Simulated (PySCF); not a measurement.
A geometry optimisation on `[H][Pd]([H])(<-[C-]#[N+]C)<-[C-]#[N+]C` (cis-PdH2(CNMe)2).

Method: PBE0-D3(BJ)/def2-SVP geometry optimisation, gas phase, def2 core potentials past Kr (PySCF 2.14.0). Start geometry: GFN2-xTB. A driver script takes a list of jobs; this job's settings line and coordinates (Å) are shown.

Input:
```
{"job": {"xc": "PBE0", "basis": "def2-SVP", "d3": "d3bj", "grid": 1, "maxiter": 30, "shake": 0.03, "kind": "geom"}, "charge": 0, "multiplicity": 1}
Pd     1.178780     1.106080    -0.019350
H      2.567660     1.359640    -0.418710
H      1.171940     2.664280     0.266300
C     -0.704260     1.319100     0.259550
N     -1.925900     1.580800     0.046270
C     -3.273230     1.959800    -0.051740
H     -3.323980     3.024250    -0.125500
H     -3.764230     1.614910     0.818380
H     -3.681840     1.494490    -0.881760
C      1.340340    -0.744470    -0.246390
N      1.678070    -1.837690    -0.047520
C      2.143370    -3.145130     0.097490
H      3.132180    -3.154560     0.035420
H      1.680350    -3.746980    -0.718540
H      1.747990    -3.570620     1.030120
```

**Question.** What does the run print?

**Answer.** 
```
step   0  E = -393.99533323  max force = 0.178945
step   1  E = -394.01092481  max force = 0.141103
step   2  E = -394.02645689  max force = 0.078401
step   3  E = -394.03148632  max force = 0.051813
step   4  E = -394.03685176  max force = 0.035452
step   5  E = -394.03906621  max force = 0.027503
step   6  E = -394.04136697  max force = 0.018697
step   7  E = -394.04259417  max force = 0.013744
step   8  E = -394.04393433  max force = 0.008072
step   9  E = -394.04577828  max force = 0.005501
... (11 lines left out)
step  21  E = -394.04680111  max force = 0.002931
step  22  E = -394.04686795  max force = 0.002554
step  23  E = -394.04696672  max force = 0.001479
step  24  E = -394.04698689  max force = 0.001249
step  25  E = -394.04699175  max force = 0.001229
step  26  E = -394.04700213  max force = 0.000796
step  27  E = -394.04699895  max force = 0.000293
step  28  E = -394.04699678  max force = 0.000249
step  29  E = -394.04699683  max force = 0.000291
step  30  E = -394.04699672  max force = 0.000303
optimisation converged
```

Energies in Eh; «max force» is the largest Cartesian gradient component in Eh/bohr.

**Question.** Give the first gradient maximum in eV/Å.

**Answer.** With 1 Eh/bohr = 51.422 eV/Å, 9.202 eV/Å.

**Question.** How much energy does the optimisation release, in kJ/mol?

**Answer.** E(step 0) − E(last step) = 0.051663 Eh, which is 135.6 kJ/mol.

In short: final energy -394.04700 Eh after 30 steps; dipole 7.03 D.

Time: 5.3 min wall; peak memory 0.58 GiB. Hardware: an Intel Xeon Platinum 8488C with one thread, no GPU, shared host.
Labels such as C1 count atoms from 1, the log's own numbers from 0.
